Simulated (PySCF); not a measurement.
Heteroatom series: isoheterole (benzo[c]). All species are isolated molecules in the gas phase. Strings in code marks are SMILES.

All values below come from PySCF with PBE-D3(BJ)/def2-TZVP // PBE-D3(BJ)/def2-SVP. All candidates: neutral, multiplicity 1. Excitations are Tamm–Dancoff values on a coarser integration grid. The basis has no diffuse functions, so Rydberg states are missing or too high.

```json
{
  "LUMO": "-4.36 eV",
  "HOMO–LUMO gap": "0.81 eV",
  "brightest of the four lowest singlets (TDA)": "3.98 eV"
}
```

Which member has these values?
(A) `C[Si]1(C)C=c2ccccc2=C1`
(B) `[CH]1=c2ccccc2=[CH][SnH2]1`
(C) `[CH]1=c2ccccc2=[CH][GeH2]1`
(D) `O=C1C=c2ccccc2=C1`

D, `O=C1C=c2ccccc2=C1`. The others give `[CH]1=c2ccccc2=[CH][SnH2]1`: -3.16 eV, 1.67 eV, 2.68 eV; `[CH]1=c2ccccc2=[CH][GeH2]1`: -3.20 eV, 1.66 eV, 2.71 eV; `C[Si]1(C)C=c2ccccc2=C1`: -3.11 eV, 1.57 eV, 4.10 eV
